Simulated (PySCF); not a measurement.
B3LYP-D3(BJ)/def2-SVP geometry optimisation, gas phase with PySCF 2.14 and geomeTRIC: [Cu(H2O)3(NCMe)]2+, charge 2, multiplicity 2. Start (GFN2-xTB, shaken):

```
16

Cu   -0.0056    1.1001   -0.0120
O     1.9600    1.2669   -0.0705
H     2.4244    0.9581   -0.8528
H     2.4522    0.9841    0.7321
O    -0.1109    3.1084    0.0151
H     0.3400    3.5829   -0.7069
H     0.0577    3.5456    0.8265
O    -1.9867    1.1446   -0.0145
H    -2.4984    0.8202    0.6864
H    -2.4681    1.0182   -0.8460
N     0.0180   -0.8642   -0.0126
C    -0.0181   -1.9907    0.0027
C    -0.0529   -3.3883    0.0226
H    -0.0594   -3.7576    1.0626
H     0.8006   -3.8070   -0.4628
H    -0.9792   -3.7343   -0.4703
```

```csv
step,E − E(start) / kcal mol⁻¹,largest force / Eh bohr⁻¹
0,0.00,0.08712
1,-6.25,0.00714
2,-6.53,0.00276
3,-6.74,0.00436
4,-7.05,0.00864
5,-7.89,0.01499
6,-7.74,0.02482
7,-9.93,0.01145
8,-10.66,0.00538
9,-11.09,0.00361
10,-11.22,0.00340
11,-11.44,0.00322
12,-11.51,0.00271
13,-11.57,0.00137
14,-11.59,0.00074
15,-11.59,0.00057
16,-11.60,0.00045
17,-11.60,0.00058
18,-11.61,0.00086
19,-11.62,0.00095
20,-11.64,0.00097
21,-11.66,0.00094
22,-11.69,0.00094
23,-11.71,0.00196
24,-11.76,0.00310
25,-11.81,0.00259
26,-11.90,0.00142
27,-11.93,0.00084
28,-11.93,0.00081
29,-11.94,0.00080
30,-11.96,0.00103
31,-11.97,0.00073
32,-11.98,0.00060
33,-11.98,0.00051
34,-11.99,0.00043
```

The optimisation met its thresholds. End point:

```
16

Cu   -0.1237    1.0516   -0.1175
O     1.8252    1.3804   -0.0429
H     2.4907    0.6738   -0.1218
H     2.2127    2.0961    0.4932
O    -0.3227    3.0160   -0.3553
H     0.1685    3.5571   -0.9994
H    -0.9933    3.5781    0.0726
O    -2.0981    0.9346   -0.1853
H    -2.5782    0.1346    0.0952
H    -2.6328    1.3726   -0.8725
N     0.0858   -0.8802    0.0925
C     0.2138   -2.0246    0.2190
C     0.3744   -3.4515    0.3757
H     0.2007   -3.7298    1.4290
H     1.3987   -3.7420    0.0865
H    -0.3477   -3.9799   -0.2693
```

Metal–donor distances, start → end: O2 1.974 → 1.978 Å, O5 2.011 → 1.989 Å, O8 1.982 → 1.979 Å, N11 1.965 → 1.954 Å.

No frequencies were computed, so the end point may be a saddle point.

The job took 21 min on one thread of Arm Neoverse N1 (shared host), with 160 basis functions and a peak of 0.78 GiB, launched as `OMP_NUM_THREADS=1 python lf_run.py task.json out`.
